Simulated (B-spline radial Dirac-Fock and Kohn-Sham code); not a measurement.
**Scattering functions of Pr²⁸⁺**

System: Pr²⁸⁺ in the configuration [Ar] 3d10 4s2 4p1.

Model: Dirac-Fock orbitals of the configuration average with a finite nucleus. Program: a B-spline atomic structure program. f₀ is the Fourier transform of the spherical electron density, S the Waller-Hartree incoherent function, and s = sin θ/λ.

| s (Å⁻¹) | f₀ | S |
| --- | --- | --- |
| 0 | 31.000 | 0.000 |
| 0.07 | 30.911 | 0.101 |
| 0.09 | 30.853 | 0.166 |
| 0.1 | 30.819 | 0.204 |
| 0.13 | 30.695 | 0.342 |
| 0.15 | 30.596 | 0.451 |
| 0.18 | 30.421 | 0.642 |
| 0.22 | 30.143 | 0.939 |
| 0.27 | 29.728 | 1.372 |
| 0.33 | 29.140 | 1.962 |
| 0.4 | 28.345 | 2.718 |
| 0.48 | 27.324 | 3.629 |
| 0.58 | 25.927 | 4.781 |
| 0.71 | 24.009 | 6.233 |
| 0.86 | 21.785 | 7.814 |
| 1.04 | 19.252 | 9.600 |
| 1.26 | 16.472 | 11.647 |
| 1.52 | 13.658 | 13.842 |
| 1.85 | 10.781 | 16.244 |
| 2.24 | 8.316 | 18.615 |
| 2.71 | 6.491 | 20.919 |
| 3.28 | 5.325 | 23.045 |
| 3.97 | 4.488 | 24.916 |

f₀ starts at the number of electrons, 31, and has fallen to half at s ≈ 1.35 Å⁻¹. The sum of ⟨r²⟩ over the electrons is 2.472 bohr².

Values without a named source are computed, but for edge energies of neutral atoms, which are taken from tables.
